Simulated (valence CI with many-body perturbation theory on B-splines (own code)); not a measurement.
Values are calculated unless marked as measured or tabulated.
# Ladder of approximations for Md XXXVI

Method: configuration interaction combined with many-body perturbation theory (CI+MBPT): six valence electrons over a frozen Dirac-Fock core [Kr] 4d10 4f14, a basis of 9 s, 9 p, 8 d, 6 f, 3 g, 1 h functions for each j, with the one-electron correlation potential Σ1, the two-electron term Σ2, the three-electron term Σ3, Breit, model QED; selected CI, second order for the rest, scaled by the run's own slope (own B-spline code, finite nucleus).

The last digits are not significant, and no measured levels were compared; by estimate large intervals hold to a few tenths of a per cent, small ones and those within an open d or f shell to about a per cent. Among the levels kept, up to 330 cm⁻¹ of a level comes from second order outside the variational space, and about a tenth of that is noise between levels of different J, which matters for small intervals. The list stops below the first excitations out of the core.

Each rung adds one term. CI alone is the Dirac-Coulomb CI over the frozen core; QED comes last and gives the full result, which names the levels. Energies are above (5s^2 5p1/2^2 5p3/2^2) J=2 on the same rung, in cm⁻¹.

Levels are named by their leading jj configuration (3d3/2^4 stands for four electrons in 3d with j = 3/2), which in mixed levels can hold well under half, so a name can repeat and another be missing.

| Level | CI alone | Σ1 | Σ2 | Σ3 | Breit | QED | Full |
| --- | --- | --- | --- | --- | --- | --- | --- |
| (5s^2 5p1/2^2 5p3/2^2) J=0 | 54072 | +40 | -1721 | -266 | +251 | -14 | 52362 |
| (5s^2 5p1/2 5p3/2^3) J=1 | 1029500 | +6617 | +6026 | +315 | -10858 | +290 | 1031890 |
| (5s^2 5p1/2 5p3/2^3) J=2 | 1055580 | +6625 | +5307 | +127 | -10980 | +283 | 1056940 |
| (5s^2 5p1/2^2 5p3/2 5d3/2) J=2 | 1060560 | +2147 | +1096 | +229 | -1797 | -2230 | 1060010 |
| (5s^2 5p1/2^2 5p3/2 5d3/2) J=0 | 1076630 | +2156 | +227 | +218 | -1393 | -2244 | 1075590 |
| (5s^2 5p1/2^2 5p3/2 5d3/2) J=1 | 1082170 | +2186 | -360 | +211 | -1559 | -2259 | 1080390 |
| (5s^2 5p1/2^2 5p3/2 5d3/2) J=3 | 1084160 | +2183 | +846 | +103 | -2000 | -2232 | 1083060 |
| (5s^2 5p1/2^2 5p3/2 5d5/2) J=4 | 1253420 | +3488 | +1330 | +295 | -4548 | -1813 | 1252170 |
| (5s^2 5p1/2^2 5p3/2 5d5/2) J=2 | 1277670 | +3573 | -1035 | +378 | -4534 | -1917 | 1274130 |
| (5s^2 5p1/2^2 5p3/2 5d5/2) J=3 | 1344890 | +3597 | -7332 | +157 | -4576 | -1844 | 1334900 |
| (5s^2 5p1/2^2 5p3/2 5d5/2) J=1 | 1364120 | +3616 | -5512 | -120 | -4299 | -1815 | 1355990 |
| (5s 5p1/2^2 5p3/2^3) J=2 | 1752840 | +6618 | +3723 | +415 | -4674 | -8100 | 1750820 |
| (5s 5p1/2^2 5p3/2^3) J=1 | 1829800 | +6788 | -1620 | +165 | -4852 | -7933 | 1822340 |

The middle columns are the shifts that each term adds.

(1) How does the ionisation energy move along the ladder, and which term matters most?

Results:

(1) CI alone 1241.3, + Σ1 1243.6, + Σ2 1244.7, + Σ3 1244.4, + Breit 1243.4, + QED 1243.2 eV. The largest step is Σ1, 2.3 eV. NIST lists 1250 ± 60 eV (theoretical).

Time and hardware: the calculation behind this needed 7.5 min on one thread of Intel Xeon at 2.3 GHz. The host was shared with other jobs.
